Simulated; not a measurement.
`BN[SiH2]C` + H–F → `BN[SiH2]F` + CH₄  (ligand exchange at the Si–C bond)

Calculated with an electronic-structure code (gas phase, PBE0-D4/def2-TZVP geometries, no zero-point term in ΔE). CCSD(T)/CBS adds triple-zeta CCSD(T) − MP2 to the extrapolated MP2 energy (def2 sets, frozen cores). This one scheme is used for every species. DFT in def2-TZVPP. B3LYP here is the variant with VWN-RPA as its local correlation; programs differ in this. One conformer a species, not always the lowest.

Question: Is it downhill or uphill in electronic energy at CCSD(T)/CBS, and by how much? (Best estimate.)

Answer: The calculation gave: Downhill: ΔE = -1.55 eV.

Question: What do these levels give: BLYP-D4, ωB97X-V, PBE, B3LYP, SCS-MP2/def2-QZVPP, HF/CBS(def2)? (Estimate.)

Answer: The calculation gave: BLYP-D4 -1.59, ωB97X-V -1.59, PBE -1.50, B3LYP -1.67, SCS-MP2/def2-QZVPP -1.62, HF/CBS(def2) -1.83 eV.

Largest T1 diagnostic among the species: 0.012.

In def2-TZVPP, CCSD(T) changes the Hartree–Fock value by +0.26 eV (the triples alone add +0.03 eV) and MP2 changes it by +0.26 eV. The D4 term adds +0.07 eV with B3LYP and +0.04 eV with PBE0; it sums over pairs of atoms, weighted by their polarisabilities, and B3LYP, whose exchange is more repulsive, gets the larger term. Leaving LDA and LC-ωPBE aside and taking each functional with its dispersion term where it has one, the values, not all of them listed here, spread over 0.25 eV, from BHLYP-D4 to revPBE-D4. LDA lies +0.05 eV from PBE without D4.

Wall-clock times of runs on species here (2 to 12 atoms): revPBE-D4/def2-TZVPP single point (4 runs), 0.15 to 4.3 s each; BHLYP-D4/def2-TZVPP single point (4 runs), 0.2 to 4.3 s each; wB97X-V/def2-TZVPP single point (4 runs), 0.4 to 11 s each; PBE0-D4/def2-TZVP vibrational analysis (4 runs), 1.2 s to 3.8 min each. They ran on 2 threads of Arm Neoverse V2 (where recorded). Some hosts were shared with other jobs. The program was a development build.
